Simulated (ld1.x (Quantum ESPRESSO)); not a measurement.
Configuration tests for As (Z = 33) (TM)

- Element: arsenic (As)
- Generator: ld1.x (Quantum ESPRESSO) 7.5
- Type: norm-conserving Troullier–Martins (Kleinman–Bylander form)
- Functional: PBE
- Relativity: non-relativistic
- Frozen core: [Ne]
- Valence charge: 23
- Reference configuration: 3s2 3p6 3d10 4s1.75 4p3.25
- Partial waves: 3s (bound): rc 0.80 bohr; 3p (bound): rc 1.00 bohr; 3d (bound): rc 0.85 bohr; 4f channel at -0.15 Ry: rc 0.95 bohr
- Local potential: the f channel
- Core correction: Bessel-smoothed model core inside 0.75 bohr

Occupied shells without a wave of their own: 4p, 4s. They enter only through the test configuration that unscreens the potential, and ld1.x also counts them in the model core charge.

Energies are relative to the spin-unpolarised reference configuration 3s2 3p6 3d10 4s1.75 4p3.25; without spin polarisation the order of configurations can differ from experiment. The frozen-core shift is the all-electron ΔE with the core orbitals held at their reference shape minus the fully relaxed ΔE.

ld1.x takes every shell without a wave as core, so the model core holds the 4p, 4s electrons as well and exchange and correlation see them twice. This cancels in the reference configuration, but the file is broken for other ones, and its errors say nothing about a proper core correction.

```tsv
valence configuration	charge	ΔE all-electron (eV)	error AE − PS (meV)	frozen-core shift (meV)
3s2 3p6 3d10 4s2 4p3	0	-2.212	+206	0.0
3s2 3p6 3d10 4s2 4p2	+1	6.968	-42	0.0
3s2 3p6 3d10 4s2 4p1	+2	24.894	-670	0.0
3s2 3p6 3d9 4s2 4p3	+1	49.779	+320	+0.4
3s2 3p6 3d10 4s2 4p3.3	-0.3	-3.457	+220	0.0
3s2 3p6 3d10 4s1 4p0	+4	102.447	-4497	+0.3
3s2 3p6 3d10 4s2 4p0	+3	52.566	-1784	+0.1
```

The potential misses its own reference levels by up to 0.9 eV.

Time and hardware: the run behind this needed 2.4 s of wall time on one thread (processor not recorded).
